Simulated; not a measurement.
Reaction (formal exchange of groups at the Al–Se bond): `C[Se][AlH][F]` + `BO` → `O[BH][AlH][F]` + `C[SeH]`

Program: an electronic-structure code. Geometries: PBE0-D4/def2-TZVP. ΔE: electronic, gas phase. CCSD(T)/CBS adds triple-zeta CCSD(T) − MP2 to the extrapolated MP2 energy (def2 sets, frozen cores). This one scheme is used for every species. Functionals use def2-TZVPP. For Se outer-core shells are correlated without core-valence functions, which leaves a few kJ/mol of doubt a bond. Scalar relativity is left out up to krypton. One conformer a species, not always the lowest.

```json
{"level": "ωB97X-V", "ΔE (kJ/mol)": "150.1"}
{"level": "MP2/def2-QZVPP", "ΔE (kJ/mol)": "167.9"}
```

(1) What does CCSD(T)/CBS give? (Estimate.)

Largest T1 diagnostic among the species: 0.014.

Answers

(1) The calculation gave: +158.1 kJ/mol. The listed levels differ from it by -8.0, 9.8 kJ/mol.

From BLYP to BHLYP (50 % exact exchange), in def2-TZVPP and without D4, ΔE moves by +10.6 kJ/mol. The D4 term adds +3.9 kJ/mol with B3LYP and +2.1 kJ/mol with PBE0; it sums over pairs of atoms, weighted by their polarisabilities, and B3LYP, whose exchange is more repulsive, gets the larger term. At CCSD(T), def2-SVP lies −8.6 kJ/mol from the extrapolated value and def2-TZVPP −3.9 kJ/mol.

B3LYP here is the variant with VWN-RPA as its local correlation; programs differ in this.

CCSD(T)/CBS has its own doubt, a few kJ/mol and more with outer-core shells, so smaller differences from it don't rank the levels.

Wall times of runs on species here (5 to 8 atoms): CCSD(T)/def2-SVP single point (4 runs), 0.3 to 3.3 s each; wB97X-V/def2-TZVPP single point (4 runs), 2.3 to 7 s each; CCSD(T)/def2-TZVPP single point (4 runs), 2.5 to 56 s each; PBE0-D4/def2-TZVP vibrational analysis (4 runs), 13 to 75 s each. They ran on 2 to 4 threads of Arm Neoverse V1 (where recorded). Some hosts were shared, and the program was a development build.
